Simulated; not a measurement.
Correlation energies from several functionals, in hartree. Species: Re68+ [He] 2s2 2p3; Sb4+ [Kr] 4d10 5s1; Sr+ [Kr] 5s1; Ir4+ [Xe] 4f14 5d5; Be3+ 1s1. Calculated with a radial shooting solver on a logarithmic mesh with Libxc functionals: non-relativistic Kohn-Sham, exchange-only PBE, spin-polarised, spherical densities, point nucleus. Every spin shell is full or empty, so the densities are truly spherical. Functionals are evaluated on that one density, not self-consistently.

| functional | Re68+ | Sb4+ | Sr+ | Ir4+ | Be3+ |
|---|---|---|---|---|---|
| PW92 | -0.92204 | -4.6706 | -3.4014 | -7.7140 | -0.037691 |
| VWN5 | -0.92413 | -4.6914 | -3.4168 | -7.7466 | -0.037623 |
| Chachiyo | -0.89775 | -4.6116 | -3.3538 | -7.6262 | -0.037293 |
| PBE | -0.23004 | -2.5904 | -1.8237 | -4.5018 | -0.0061783 |
| PBEsol | -0.28665 | -2.9277 | -2.0840 | -5.0422 | -0.0086399 |
| LYP | -0.29535 | -2.4519 | -1.8078 | -3.9832 | 0 |
| P86 | -0.62148 | -2.9313 | -2.0787 | -5.0545 | 0.0048336 |
| PW91 | -0.31622 | -2.8039 | -1.9800 | -4.8390 | -0.0080254 |
| OP (B88) | -0.30030 | -2.3918 | -1.7449 | -3.9037 | 0 |
| TPSS | -0.23618 | -2.5909 | -1.8253 | -4.4981 | 0 |
| revTPSS | -0.24004 | -2.6179 | -1.8519 | -4.5330 | 0 |
| SCAN | -0.24224 | -2.5733 | -1.8255 | -4.5291 | 0 |
| r2SCAN | -0.24485 | -2.5873 | -1.8410 | -4.5439 | 0 |
| B95 | -0.43454 | -3.1855 | -2.2066 | -5.6021 | 0 |
| Tao-Mo | -0.20427 | -2.5048 | -1.7448 | -4.3990 | 0 |

Run times: 5 timed runs behind this took 0.09 to 0.39 s of wall time each (median 0.27 s), on one thread (processor not recorded).
